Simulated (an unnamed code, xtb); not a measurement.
One start relaxed at several levels (xtb for GFN2-xTB, else the unnamed code in def2-TZVPD; the unnamed code runs restricted): [H6NSi2]− (intended: bonds 6 H–Si, 2 N–Si), flat 2D drawing taken as the geometry.

```xyz
9

Si    -0.0054     1.0492    -0.9944
N      0.8622    -0.1562    -0.2380
Si     0.1470    -1.0745     0.9549
H     -0.7827     2.1294    -1.6723
H      1.1920     1.3781    -1.8435
H     -1.2005     0.7209    -0.1469
H     -0.4983    -1.9030     2.0313
H      1.4135    -1.8460     1.1203
H     -1.1281    -0.2978     0.7885
```
Charge -1, spin multiplicity 1.

The start has about C2v symmetry, which a relaxation tends to keep; saddle points are then followed down their imaginary modes, and whether a run stops on one can hang on numerical noise. Bonds are judged by distance (1.2 times the sum of covalent radii, 1.32 for bridging hydrogen, 1.5 where pieces are held stiffly; atoms across a flat four-ring of two O, N, S or halogen bridges, and doubly bridged s-block atoms, are not joined).

```json
[
 {"level": "GFN2-xTB", "first stationary point": "minimum", "lowering from it (kcal/mol)": "0.0", "final structure": "same bonds", "point group": "C2v", "N–Si bonds (Å)": "1.666", "Si–H bonds (Å)": "1.492 to 1.503", "lowest mode (cm⁻¹)": "54", "rough cost (core-s, shared machine)": "-"},
 {"level": "PBE", "first stationary point": "saddle of order 3, 1634i, 1084i, 375i cm⁻¹", "lowering from it (kcal/mol)": "125.4", "final structure": "same bonds", "point group": "Cs", "N–Si bonds (Å)": "1.662", "Si–H bonds (Å)": "1.522 to 1.532", "lowest mode (cm⁻¹)": "52", "rough cost (core-s, shared machine)": "300"},
 {"level": "PBE0", "first stationary point": "saddle of order 3, 1487i, 1109i, 344i cm⁻¹", "lowering from it (kcal/mol)": "133.1", "final structure": "same bonds", "point group": "Cs", "N–Si bonds (Å)": "___", "Si–H bonds (Å)": "___", "lowest mode (cm⁻¹)": "42", "rough cost (core-s, shared machine)": "500"}
]
```

Problem. Estimate the withheld PBE0 entries.

Solution. 
- PBE0, N–Si bonds (Å): 1.643
- PBE0, Si–H bonds (Å): 1.513 to 1.521

GFN2-xTB: The run left the plane of its flat start without a push: numerical noise or an electronic solution of lower symmetry broke it.
PBE, PBE0: So large a drop along so stiff a mode may mean that the electronic configuration changes on the way.
